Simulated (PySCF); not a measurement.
The same groups moved round the core (azulene cyano). Isolated molecules, 0 K electronic values unless said otherwise. Strings in code marks are SMILES.

The four lowest singlet excitations (Tamm–Dancoff). All values below come from PBE-D3(BJ)/def2-TZVP // B3LYP-D3(BJ)/def2-SVP (PySCF). Excitations are Tamm–Dancoff values on a coarser integration grid. The basis has no diffuse functions, so Rydberg states are missing or too high.

| state | energy (eV) | wavelength (nm) | oscillator strength |
|---|---|---|---|
| S1 | 2.29 | 542 | 0.006 |
| S2 | 3.49 | 356 | 0.026 |
| S3 | 4.29 | 289 | 0.029 |
| S4 | 4.41 | 281 | 0.000 |

Name which member gives these states.
A) `N#Cc1cccc2cccc-2c1`
B) `N#Cc1ccc2cccc-2cc1`
C) `N#Cc1ccc2cccccc1-2`

C, `N#Cc1ccc2cccccc1-2`
